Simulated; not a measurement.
Basis sets compared for Ag(tmeda)(cat) (C₁₂H₂₀AgN₂O₂). The state is a doublet with charge 0. Geometry PBE-D4/def2-SVP. The program on 2 threads of AMD EPYC 7R13 on a shared host and a share (18 GiB) of an NVIDIA H100 80GB HBM3; times are rough, and most runs start from earlier orbitals.

```xyz
37

Ag   -0.3428    0.6927   -0.1255
C    -3.3420    0.6000   -0.9488
C    -1.9124    1.1652   -2.8045
C    -2.0022   -1.1261   -2.0242
C    -1.7531   -2.0889   -0.8584
C     0.6808   -2.2855   -0.9332
C    -0.4560   -2.3420    1.1915
C     2.4643    1.1556    0.9966
C     3.8600    1.1585    1.3433
C     4.3327    1.8979    2.4166
C     3.4412    2.6764    3.2177
C     2.0824    2.7100    2.9408
C     1.5307    1.9651    1.8454
N    -2.0746    0.2954   -1.6298
N    -0.4874   -1.8363   -0.1768
O     2.0080    0.4926    0.0050
O     0.2729    1.9685    1.5954
H    -4.2197    0.4163   -1.6178
H    -3.3503    1.6599   -0.6331
H    -3.4539   -0.0219   -0.0412
H    -2.7210    0.9978   -3.5590
H    -0.9335    0.9714   -3.2831
H    -1.9403    2.2258   -2.4903
H    -1.1811   -1.2229   -2.7629
H    -2.9404   -1.4307   -2.5521
H    -1.8211   -3.1361   -1.2544
H    -2.5700   -1.9926   -0.1131
H     0.7394   -3.4026   -0.9895
H     1.5993   -1.8808   -0.4664
H     0.6508   -1.8880   -1.9662
H    -0.5039   -3.4604    1.2409
H     0.4816   -2.0128    1.6813
H    -1.3055   -1.9286    1.7709
H     4.5345    0.5579    0.7130
H     5.4077    1.8904    2.6581
H     3.8431    3.2558    4.0639
H     1.3820    3.3028    3.5497
```

In the def2 sets Ag takes a core potential; there is no spin–orbit coupling. Single mean-field runs in def2-TZVP are fitted with def2-universal-jkfit.

Binding counts from free atoms (Ag doublet, C triplet, N quartet, O triplet, H doublet) in the same basis, without a counterpoise term.

| level | functions | energy (Eh) | HOMO (eV) | LUMO (eV) | binding per atom (eV) | wall time |
| --- | --- | --- | --- | --- | --- | --- |
| PBE-D4/def2-SVP | 355 | -874.8436 | -3.59 | -3.07 | 4.52 | 24 s |
| PBE0-D4/def2-SVP | 355 | -874.8842 | -4.63 | -2.22 | 4.42 | 21 s |

Problem. Estimate the rows for PBE-D4/def2-TZVP (with forces), PBE0-D4/def2-TZVP.

Solution. 
```tsv
level	functions	energy (Eh)	HOMO (eV)	LUMO (eV)	binding per atom (eV)	wall time
PBE-D4/def2-TZVP (with forces)	656	-875.6691	-3.75	-3.22	4.46	23 s
PBE0-D4/def2-TZVP	656	-875.6978	-4.75	-2.34	4.35	28 s
```
